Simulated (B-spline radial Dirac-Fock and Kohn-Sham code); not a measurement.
Photoemission from Lr³⁺ at Mg Kα (1253.6 eV), detector at θ = 54.7°, φ = 0°

System: Lr³⁺ in the configuration [Rn] 5f14. The computed values come from a B-spline atomic structure program: Dirac-Hartree-Slater photoionisation with a Latter tail; cross sections with all multipoles, angular parameters from the dipole term and its interference with E2. Thresholds are orbital energies of the model. For linearly polarised light dσ/dΩ = σ/(4π) [1 + β P₂(cos θ) + (δ + γ cos²θ) sin θ cos φ], with θ from the polarisation vector and φ the angle between the beam and the projection of the electron momentum on the plane normal to the polarisation. The dipole factor is 1 + βP₂ and the non-dipole term is the rest of the bracket. Open shells are filled statistically over j.

The run's input, task.json:

```json
{"items": [{
  "Z": 103,
  "q": 3,
  "cfg": [[1, 0, 2], [2, 0, 2], [2, 1, 6], [3, 0, 2], [3, 1, 6], [3, 2, 10], [4, 0, 2], [4, 1, 6], [4, 2, 10], [4, 3, 14], [5, 0, 2], [5, 1, 6], [5, 2, 10], [5, 3, 14], [6, 0, 2], [6, 1, 6]],
  "A": 266,
  "rrms": 5.9465,
  "do": "xps",
  "hv": [50.8, 62.2, 85.7, 86.6, 115.0, 124.0, 150, 164.0, 188.0, 197.0, 265.0, 300, 432.0, 474.0, 545.0, 568.0, 800, 1253.6, 1320.0, 1450.0, 1460.0, 1790.0, 2290.0, 2630.0, 2984.4, 5414.7, 6670.0, 9251.7, 12000, 12900.0]
}]}
```

Command: `python xray2_run.py task.json out`

| subshell | threshold (eV) | σ (kb) | β | γ | δ | dipole factor | non-dipole term | dσ/dΩ (kb/sr) |
| --- | --- | --- | --- | --- | --- | --- | --- | --- |
| 4d3/2 | 1213.2 | 186 | 0.16 | -0.08 | -0.057 | 1.000 | -0.069 | 13.8 |
| 4d5/2 | 1133.8 | 318 | -0.16 | -0.13 | 0.078 | 1.000 | +0.028 | 26.0 |
| 4f5/2 | 716.7 | 795 | 0.54 | -0.08 | 0.002 | 1.000 | -0.019 | 62.1 |
| 4f7/2 | 694.0 | 1030 | 0.59 | -0.08 | 0.005 | 1.001 | -0.018 | 80.2 |
| 5s | 536.1 | 14.1 | 0.94 | 0.67 | 0.011 | 1.001 | +0.190 | 1.34 |
| 5p1/2 | 451.4 | 9.72 | 0.49 | 0.61 | 0.032 | 1.000 | +0.193 | 0.923 |
| 5p3/2 | 330.2 | 54.0 | 0.83 | 0.36 | 0.031 | 1.001 | +0.123 | 4.83 |
| 5d3/2 | 205.4 | 57.5 | 0.60 | 0.24 | 0.027 | 1.001 | +0.086 | 4.98 |
| 5d5/2 | 187.5 | 88.9 | 1.06 | 0.23 | 0.013 | 1.001 | +0.073 | 7.60 |
| 5f5/2 | 47.39 | 78.0 | 0.95 | -0.03 | 0.017 | 1.001 | +0.007 | 6.26 |
| 5f7/2 | 44.48 | 98.2 | 0.98 | -0.03 | 0.020 | 1.001 | +0.008 | 7.88 |
| 6s | 103.4 | 3.48 | 1.12 | 0.67 | 0.006 | 1.001 | +0.188 | 0.330 |
| 6p1/2 | 76.86 | 2.16 | 0.81 | 0.74 | -0.005 | 1.001 | +0.198 | 0.206 |
| 6p3/2 | 56.87 | 8.87 | 0.98 | 0.36 | 0.012 | 1.001 | +0.108 | 0.783 |
